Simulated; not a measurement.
Species: Ti12+. Configuration: [He] 2s2 2p5 3s1 (not the ground configuration). Calculated with a radial shooting solver on a logarithmic mesh with Libxc functionals: scalar-relativistic Kohn-Sham, LDA (Slater exchange, Perdew-Wang correlation), spin-polarised, spherical densities, finite nucleus; open shells are filled with parallel spins first; Fermi nuclear charge, rms radius 3.5921 fm.

Unscreened Slater integrals over Kohn-Sham orbitals (hartree). They are taken over the spin-up orbitals.

| integral | value |
|---|---|
| F0(3s,3s) | 1.1046 |
| F0(3s,2p) | 1.4487 |
| G1(3s,2p) | 0.14505 |
| F0(3s,2s) | 1.4212 |
| G0(3s,2s) | 0.11490 |
| F0(3s,1s) | 1.6402 |
| G0(3s,1s) | 0.073247 |
| F0(2p,2p) | 3.2805 |
| F2(2p,2p) | 1.5488 |
| F0(2p,2s) | 3.0264 |
| G1(2p,2s) | 1.7487 |
| F0(2p,1s) | 4.4994 |
| G1(2p,1s) | 0.75699 |
| F0(2s,2s) | 2.8621 |
| F0(2s,1s) | 4.0217 |
| G0(2s,1s) | 0.36782 |
| F0(1s,1s) | 13.504 |

Derived for the open shells (J is the average intra-shell exchange parameter used in DFT+U). 2p: J = F2/5 = 0.3098 hartree.

Cost: the calculation behind this took 0.11 s (wall time) on one thread (processor not recorded).
